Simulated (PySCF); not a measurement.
Match the calculated data to a structure.

All candidates are C4H8GeO.

- Rotational structure: rotational constants A, B, C: 8.759, 1.059, 0.987 GHz [PBE0-D3(BJ)/def2-SVP]
- Polarisability: 79.3 au [CAM-B3LYP/def2-SVPD]
- UV, first state: lowest singlet excitation: 6.35 eV (195 nm, f = 0.012) [TDDFT CAM-B3LYP/def2-SVPD]
- XPS: C1s 290.1, C1s 290.4, C1s 290.5, C1s 292.0, O1s 537.4 eV [ΔSCF SCAN, pcX-2 on the ionised atom, pcseg-1 elsewhere, spin-free X2C]
- Triplet: lowest triplet excitation (Tamm–Dancoff): 4.23 eV [TDA CAM-B3LYP/def2-SVPD]
- 13C NMR: chemical shifts (computed TMS as zero) by class: 150.9 (1 C), 144.6 (1 C), 76.6 (1 C), 43.7 (1 C) ppm [GIAO PBE0/pcSseg-1]

Electronic properties: PySCF, gas phase, density fitting. Levels stand in brackets. The structure is a single PBE0-D3(BJ)/def2-SVP conformer in the gas phase; no vibrational or solvent corrections. The calculation (core ionisation apart) is non-relativistic and has no spin–orbit coupling, an omission that weighs most on germanium. Each NMR value is the plain mean over a class of atoms that symmetry, rotation or inversion makes alike.

Question: Which candidate is it?
A. `C=C/C=C\[O][GeH3]`
B. `[GeH3][O][C@H]1C=CC1`
C. `C=CC(=C)[O][GeH3]`
D. `C=C1C[C@H]1[O][GeH3]`

Answer: B. It is `[GeH3][O][C@H]1C=CC1`. Numbering: `[GeH3:1][O:2][C@H:3]1[CH:4]=[CH:5][CH2:6]1`. 4 carbons fall into 4 classes; from least to most shielded: alkene CH carbon [C4] (150.9 ppm), alkene CH carbon [C5] (144.6 ppm), ring sp3 carbon bound to oxygen [C3] (76.6 ppm), allylic carbon [C6] (43.7 ppm). The core levels belong to: C1s 290.1 eV, alkene CH carbon [C4]; C1s 290.4 eV, alkene CH carbon [C5]; C1s 290.5 eV, allylic carbon [C6]; C1s 292.0 eV, sp3 carbon bound to oxygen [C3]; O1s 537.4 eV, oxygen bonded to C and Ge [O2]. No core level of Ge was computed. The optimised geometry has point group C1 and is an asymmetric top.

The others, at the same levels:
- `C=C/C=C\[O][GeH3]` fails: its computed 13C shifts are 153.3 (1 C), 136.5 (1 C), 118.0 (1 C), 112.0 (1 C) ppm, lowest singlet excitation is 5.27 eV (235 nm, f = 0.298) (against 6.35 eV) and lowest triplet excitation (Tamm–Dancoff) is 3.01 eV (against 4.23 eV).
- `C=CC(=C)[O][GeH3]` fails: its computed 13C shifts are 166.6 (1 C), 141.8 (1 C), 123.6 (1 C), 92.7 (1 C) ppm and rotational constant A is 5.365 GHz (against 8.759 GHz).
- `C=C1C[C@H]1[O][GeH3]` fails: its computed 13C shifts are 145.5 (1 C), 114.9 (1 C), 52.7 (1 C), 18.1 (1 C) ppm, lowest singlet excitation is 5.91 eV (210 nm, f = 0.002) (against 6.35 eV) and static isotropic polarisability is 80.9 au (against 79.3 au).

Each candidate is one conformer, not necessarily the lowest. Dipoles, sizes and rotational constants follow the conformer. The torsions of the flexible species, by atom-mapped SMILES:
- `[GeH3:1][O:2][C@H:3]1[CH:4]=[CH:5][CH2:6]1`: Ge1–O2–C3–C4 180°
- `[CH2:1]=[CH:2]/[CH:3]=[CH:4]\[O:5][GeH3:6]`: C1–C2–C3–C4 180°, C3–C4–O5–Ge6 9°
- `[CH2:1]=[CH:2][C:3](=[CH2:4])[O:5][GeH3:6]`: C1–C2–C3–C4 180°, C2–C3–O5–Ge6 -179°
- `[CH2:1]=[C:2]1[CH2:3][C@H:4]1[O:5][GeH3:6]`: C3–C4–O5–Ge6 116°

Timing: 10 timed runs behind this (inputs of 14 atoms) took 16 s to 3.7 min of wall time each (median 52 s), on one thread of Arm Neoverse V1 or Arm Neoverse V2 (where recorded). For example: PBE0/pcSseg-1 NMR shielding (4 runs), 16 to 30 s each; PBE0-D3(BJ)/def2-SVP geometry optimisation (2 runs), 60 to 74 s each; TDDFT CAM-B3LYP/def2-SVPD (3 runs), 2.1 to 3.7 min each. The times give a sense of scale, and aren't a controlled comparison. Some hosts were shared with other jobs, which can slow a run.
